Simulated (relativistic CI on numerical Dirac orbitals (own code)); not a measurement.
# Energy levels of Md3+

Calculated at this level of theory: Dirac-Coulomb-Breit CI, separate exchange-only KLI orbitals for each configuration, a model potential for QED, valence Slater integrals scaled by 0.85, P86 correlation energy added to each configuration (own radial code, finite nucleus).

CI space (outside the closed core [Xe] 4f14 5d10 6s2): 5f¹²6p⁶, 5f¹¹6p⁶6d, 5f¹¹6p⁶7s, 5f¹¹6p⁶7p, 5f¹²6p⁵6d, 5f¹¹6p⁶5g, 5f¹³6p⁵, 5f¹¹6p⁶8s, 5f¹¹6p⁶7d, 5f¹¹6p⁶6f, 5f¹²6p⁵7s, 5f¹¹6p⁶9s, 5f¹¹6p⁶8d, 5f¹¹6p⁶9d, 5f¹¹6p⁶6g, 5f¹⁰6p⁶7s7p. Double excitations out of closed p, d and f shells are left out; levels of such configurations are missing from the list, as are those of other unlisted configurations, and high levels can miss mixing partners.

The lowest level is 5f¹²6p⁶ ³H6, with 97 % of that term; Hund's rules for 5f¹²6p⁶ give ³H with J = 6, in agreement.

| No. | Configuration | Term | J | E (eV) | % | Landé g | jj configuration (%) |
| --- | --- | --- | --- | --- | --- | --- | --- |
| 1 | 5f¹²6p⁶ | ³H | 6 | 0.0000 | 97 | 1.161 | 5f7/2^6 (95) |
| 2 | 5f¹²6p⁶ | ³F | 4 | 0.4122 | 59 | 1.139 | 5f7/2^6 (99) |
| 3 | 5f¹²6p⁶ | ¹D | 2 | 1.7227 | 48 | 0.940 | 5f7/2^6 (87) |
| 4 | 5f¹²6p⁶ | ³H | 5 | 1.8689 | 100 | 1.032 | 5f5/2^5 5f7/2^7 (100) |
| 5 | 5f¹²6p⁶ | ³F | 4 | 2.3141 | 35 | 1.019 | 5f5/2^5 5f7/2^7 (97) |
| 6 | 5f¹²6p⁶ | ³F | 3 | 2.4468 | 100 | 1.082 | 5f5/2^5 5f7/2^7 (100) |
| 7 | 5f¹²6p⁶ | ³P | 2 | 3.7454 | 54 | 1.127 | 5f5/2^5 5f7/2^7 (72) |
| 8 | 5f¹²6p⁶ | ³P | 0 | 3.9250 | 79 |  | 5f7/2^6 (85) |
| 9 | 5f¹²6p⁶ | ³H | 4 | 4.1199 | 61 | 0.889 | 5f5/2^4 5f7/2^8 (97) |
| 10 | 5f¹²6p⁶ | ¹I | 6 | 4.3109 | 97 | 1.004 | 5f5/2^5 5f7/2^7 (95) |
| 11 | 5f¹²6p⁶ | ³P | 1 | 4.6743 | 100 | 1.500 | 5f5/2^5 5f7/2^7 (100) |
| 12 | 5f¹²6p⁶ | ¹D | 2 | 5.6080 | 48 | 1.096 | 5f5/2^4 5f7/2^8 (82) |
| 13 | 5f¹¹(4I°)6d | ⁵G° | 6 | 8.2764 | 64 | 1.275 | 5f7/2^5 6d3/2 (87) |
| 14 | 5f¹¹(4I°)6d | ⁵H° | 7 | 8.4927 | 65 | 1.236 | 5f7/2^5 6d3/2 (78) |
| 15 | 5f¹¹(4I°)6d | ³L° | 9 | 8.7309 | 46 | 1.123 | 5f7/2^5 6d3/2 (89) |
| 16 | 5f¹¹(4I°)6d | ⁵I° | 8 | 8.8886 | 39 | 1.172 | 5f7/2^5 6d3/2 (82) |
| 17 | 5f¹²6p⁶ | ¹S | 0 | 9.1321 | 79 |  | 5f5/2^4 5f7/2^8 (85) |
| 18 | 5f¹¹(4I°)6d | ⁵L° | 10 | 9.3189 | 88 | 1.187 | 5f7/2^5 6d5/2 (90) |
| 19 | 5f¹¹(2G°)6d | ³F° | 4 | 9.3446 | 28 | 1.219 | 5f7/2^5 6d3/2 (92) |
| 20 | 5f¹¹(4I°)6d | ⁵G° | 5 | 9.4597 | 37 | 1.161 | 5f7/2^5 6d5/2 (44) |
| 21 | 5f¹¹(4I°)6d | ⁵K° | 9 | 9.5713 | 69 | 1.184 | 5f7/2^5 6d5/2 (88) |
| 22 | 5f¹¹(4I°)7s | ⁵I° | 8 | 9.5875 | 70 | 1.216 | 5f7/2^5 7s (70) |
| 23 | 5f¹¹(4I°)6d | ⁵G° | 6 | 9.6254 | 23 | 1.172 | 5f7/2^5 6d5/2 (40) |
| 24 | 5f¹¹(4I°)7s | ³I° | 7 | 9.7030 | 30 | 1.140 | 5f7/2^5 7s (41) |
| 25 | 5f¹¹(2G°)6d | ³F° | 3 | 9.7122 | 27 | 1.180 | 5f7/2^5 6d3/2 (81) |
| 26 | 5f¹¹(2G°)6d | ³G° | 5 | 9.7129 | 28 | 1.167 | 5f7/2^5 6d3/2 (77) |
| 27 | 5f¹¹(4I°)6d | ⁵I° | 8 | 9.8380 | 40 | 1.185 | 5f7/2^5 6d5/2 (68) |
| 28 | 5f¹¹(4F°)6d | ³H° | 6 | 9.9479 | 22 | 1.099 | 5f7/2^5 6d3/2 (71) |
| 29 | 5f¹¹(2D°)6d | ³F° | 2 | 9.9599 | 36 | 0.957 | 5f7/2^5 6d3/2 (88) |
| 30 | 5f¹¹(4I°)7s | ³I° | 7 | 9.9615 | 33 | 1.140 | 5f7/2^5 7s (44) |

Energies count from the lowest computed level; ° marks odd parity. Percentages are summed over parent terms; the parents shown are those of the largest component, closed shells are left out there. Filled j subshells are mostly left out of the jj labels.

The mean weight of the leading LS term, summed over parents, in these 30 levels is 57 %, and that of the leading jj configuration (from the same eigenvectors) 81 %, so jj coupling describes them better and the LS labels are nominal.

Correlation outside the listed configurations is missing or only estimated: errors of thousands of cm⁻¹ between configurations and terms are usual at this charge. Rates and lifetimes follow the computed energies and can be off by large factors. The fine structure of a lone outer electron comes out too small, for d and f at times inverted, and misplaced configurations move strength between like terms.

LS names give the leading component of a level, which can be under half, so a name can repeat, a term be missing and a line seem to break the LS rules.

Timing: the run behind this took 6.3 s on one thread of Intel Xeon 6975P-C (Granite Rapids). The host was shared with other jobs, which can slow a run.
